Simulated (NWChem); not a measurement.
```csv
,SMILES,formula,geometry optimised at
A,S[Se][SeH],H2Se2S,PBE0/def2-SVP
B,[SH][Cd][SeH],CdH2SeS,PBE0/def2-SVP
C,[SH][Be][SeH],BeH2SeS,PBE0/def2-SVP
D,[OH][GeH]([OH])[OH],GeH4O3,PBE0/def2-SVP
```

Rank by static isotropic polarisability, lowest first, as NWChem gives it at PBE/def2-SVPD; def2 core potentials past Kr. Flexible species stand in one conformer each, which need not be the lowest.

D (44.9 bohr³), C (70.7 bohr³), A (86.4 bohr³), B (92.4 bohr³)
